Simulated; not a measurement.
Values are calculated unless marked as measured or tabulated.
Neutral moscovium, 115 electrons, occupied as [Rn] 5f14 6d10 7s2 7p3 (a chosen configuration; the ground configuration is not known). Code: a radial shooting solver on a logarithmic mesh with Libxc functionals. Model: Dirac Kohn-Sham, BLYP, spin-unpolarised, spherical densities, finite nucleus; open shells are shared between the two j in proportion to 2j + 1; Fermi nuclear charge, rms radius 6.1 fm (estimated from 0.836 A^(1/3) + 0.57 fm).

Normalised radial functions P(r) = r R(r) (large component), r in bohr:

```
   r/bohr * 6p3/2 (the largest magnitude, 1.14, reaches the edge; | marks zero)
0.0006063                             *
0.0007114                             *
0.0008349                             *
0.0009876                             *
 0.001159                             *
  0.00136                             *
 0.001609                             *
 0.001888                             *
 0.002216                             *
 0.002621                             *
 0.003076                             |*
 0.003609                             |*
  0.00427                             |*
 0.005011                             |*
  0.00588                             | *
 0.006956                             | *
 0.008162                             |  *
 0.009579                             |  *
  0.01133                             |   *
   0.0133                             |   *
   0.0156                             |    *
  0.01846                             |     *
  0.02166                             |     *
  0.02542                             |     *
  0.03007                             |    *
  0.03529                             |   *
  0.04141                             | *
  0.04899                            *|
  0.05749                         *   |
  0.06746                       *     |
   0.0798                     *       |
  0.09365                      *      |
   0.1099                        *    |
     0.13                             *
   0.1526                             |    *
    0.179                             |         *
   0.2118                             |         *
   0.2485                             |      *
   0.2916                            *|
    0.345                    *        |
   0.4049              *              |
   0.4751               *             |
    0.562                       *     |
   0.6595                             |     *
    0.774                             |                *
   0.9156                             |                        *
    1.074                             |                          *
    1.261                             |                       *
    1.492                             |                 *
     1.75                             |          *
    2.054                             |     *
     2.43                             |  *
    2.851                             |*
    3.346                             *
    3.958                             *
    4.645                             *
    5.451                             *
    6.448                             *
    7.567                             *
     8.88                             *
     10.5                             *
    12.33                             *
```

6p3/2: eigenvalue -73.885 eV, 4 radial nodes at r = 0.0469, 0.130, 0.288, 0.612 bohr, <r> = 1.14 bohr, 90 % of the charge inside 1.61 bohr.

The run behind this took 0.32 s (wall time) on one thread (processor not recorded).
